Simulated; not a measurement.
Correlation energies from several functionals, in hartree. Species: Pd16+ [Ar] 3d10 4s2; Tl3+ [Xe] 4f14 5d10; Lu+ [Xe] 4f14 6s2; Mg [Ne] 3s2; Ba [Xe] 6s2. Calculated with a radial shooting solver on a logarithmic mesh with Libxc functionals: non-relativistic Kohn-Sham, PBE, spin-polarised, spherical densities, point nucleus. Every spin shell is full or empty, so the densities are truly spherical. Functionals are evaluated on that one density, not self-consistently.

| functional | Pd16+ | Tl3+ | Lu+ | Mg | Ba |
|---|---|---|---|---|---|
| PW92 | -3.2579 | -8.3075 | -7.1834 | -0.88764 | -5.3562 |
| Wigner | -1.6466 | -4.2510 | -3.7780 | -0.60477 | -2.9696 |
| Chachiyo | -3.2242 | -8.2187 | -7.1018 | -0.87049 | -5.2879 |
| PW91 | -1.7943 | -5.2509 | -4.4783 | -0.44865 | -3.2492 |
| AM05 | -3.0184 | -7.8356 | -6.7482 | -0.79815 | -4.9953 |
| OP (B88) | -1.5757 | -4.2396 | -3.6782 | -0.44382 | -2.7457 |
| revTPSS | -1.6392 | -4.9296 | -4.2055 | -0.42696 | -3.0496 |
| B95 | -2.1179 | -6.0845 | -5.1758 | -0.46904 | -3.6881 |
| Tao-Mo | -1.5578 | -4.7870 | -4.0674 | -0.36884 | -2.9105 |

Cost: 5 timed runs behind this took 0.15 to 0.35 s of wall time each (median 0.3 s), on one thread (processor not recorded).
